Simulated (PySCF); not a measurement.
HGa, charge +1, doublet, at a fixed, unrelaxed geometry with the Ga–H bond clearly stretched beyond its equilibrium length (a state made from the parent by changing its charge; the spin is typed, not shown lowest).

The PySCF input:
```python
from pyscf import gto, scf, dft, solvent

mol = gto.Mole()
mol.atom = '''
    Ga    0.56680000    0.13710000   -0.75700000
    H    -0.56680000   -0.13710000    0.75700000
'''
mol.basis = 'def2-tzvp'
mol.charge = 1
mol.spin = 1
mol.verbose = 4
mol.build()

mf = dft.UKS(mol)
mf.xc = 'm062x'
mf = mf.ddCOSMO()
mf.with_solvent.eps = 4.7113
mf.kernel()
```

Question: What does this run give for the total energy, number of basis functions, nuclear repulsion energy, Mulliken (on the basis functions themselves) charges in atom order?

Answer: 
```
Quantity                                                                        Value
------------------------------------------------------------------  -----------------
total energy                                                            -1925.1833 Eh
number of basis functions                                                          54
nuclear repulsion energy                                                    8.5836 Eh
Mulliken (on the basis functions themselves) charges in atom order  Ga1 0.87, H2 0.13
```

These values belong to the state on which the SCF converged, which isn't shown to be the lowest.
